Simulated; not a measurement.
```xyz
19

C     0.757   -0.440    2.516
C     1.289    0.220    1.495
C     1.852   -0.415    0.270
Si    0.906   -0.021   -1.293
Cl    1.880   -0.958   -2.846
Cl    0.987    2.004   -1.617
C    -0.878   -0.575   -1.333
C    -1.739    0.093   -0.314
C    -2.583    1.083   -0.572
H     0.354    0.083    3.375
H     0.713   -1.524    2.532
H     1.315    1.307    1.524
H     2.879   -0.074    0.089
H     1.886   -1.505    0.369
H    -1.239   -0.378   -2.347
H    -0.868   -1.662   -1.198
H    -1.626   -0.253    0.709
H    -3.167    1.543    0.216
H    -2.716    1.471   -1.577
```

Total charge 0; spin multiplicity 1.

Problem. List the PBE/def2-TZVPP orbital energies in eV (the Gaussian-basis code of the program). (Estimate.)

Solution. The program gave: Occupied: -2738.94, -2738.93, -1781.22, -269.43, -269.28, -269.25, -269.23, -268.90, -268.73, -249.52, -249.52, -190.21, -190.20, -190.06, -190.05, -190.05, -190.05, -138.77, -95.58, -95.53, -95.43, -21.00, -20.26, -19.89, -19.72, -17.37, -17.06, -14.02, -13.83, -12.64, -11.84, -11.64, -10.90, -10.76, -10.16, -10.00, -9.59, -9.21, -9.04, -8.72, -8.59, -8.12, -7.92, -7.68, -7.65, -6.58, -6.07. Lowest empty: -1.39, -0.82, 0.00, 0.30, 0.57, 1.01, 1.08, 1.30.
